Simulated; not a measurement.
Reactions of H4N2Si (`N[Si]N`).

Isolated molecules relaxed with PBE0-D4/def2-TZVP; ΔE leaves out vibrations. CBS: MP2 limit from def2 TZ/QZ plus the TZ coupled-cluster correction, frozen cores. Small cases extrapolate CCSD(T) itself. Functionals use def2-TZVPP. Open shells (•) are unrestricted, without spin–orbit coupling. Spin–orbit coupling would lower the free atoms: a little for Si. For Br outer-core shells are correlated without core-valence functions, so the limit isn't a true one: a few kJ/mol of doubt a bond, and 10 to 20 or more in all where bonds break to atoms. Scalar relativity is left out up to krypton. Each species was taken in one conformer, which may not be the lowest.

```tsv
reaction	B2PLYP (kcal/mol)
`N[Si]N` + HBr → `N[Si]Br` + NH₃	-10.8
`N[Si]N` → 4 H• + 2 N• + Si•	569.9
`N[Si]N` + CH₃OH → `CO[Si]N` + NH₃	-10.7
`N[Si]N` + H₂O → `N[Si]O` + NH₃	-9.0
`N[Si]N` + CH₃SH → `CS[Si]N` + NH₃	-1.5
`N[Si]N` + HCl → `N[Si]Cl` + NH₃	-11.0
`N[Si]N` + H₂ → `N[SiH]` + NH₃	18.1
`N[Si]N` + `[SiH3]N[SiH3]` → `N[Si]N([SiH3])[SiH3]` + NH₃	0.7
`N[Si]N` + `CNC` → `CN(C)[Si]N` + NH₃	-0.2
`N[Si]N` + `CCC` → `CC(C)[Si]N` + NH₃	28.7
```

Task: Give the CCSD(T)/CBS values in the same order. (Estimate.)

Result: the program gave: -11.1, 575.0, -10.4, -7.9, -2.5, -11.0, 18.9, -1.5, -1.4, 26.2 kcal/mol.

Largest T1 diagnostic: 0.015, for `N[SiH]`.

Extrapolated directly: `N[Si]N` → 4 H• + 2 N• + Si•; `N[Si]N` + H₂O → `N[Si]O` + NH₃; `N[Si]N` + HCl → `N[Si]Cl` + NH₃; `N[Si]N` + H₂ → `N[SiH]` + NH₃.

Wall-clock times of runs on species here (2 to 14 atoms): PBE0-D4/def2-TZVPP single point (20 runs), 0.05 to 4.9 s each; PBE0-D4/def2-TZVP vibrational analysis (20 runs), 0.15 s to 4.2 min each. They ran on 2 to 4 threads of various AMD EPYC, Arm Neoverse and Intel Xeon processors (where recorded). Some hosts were shared, and the program was a development build.
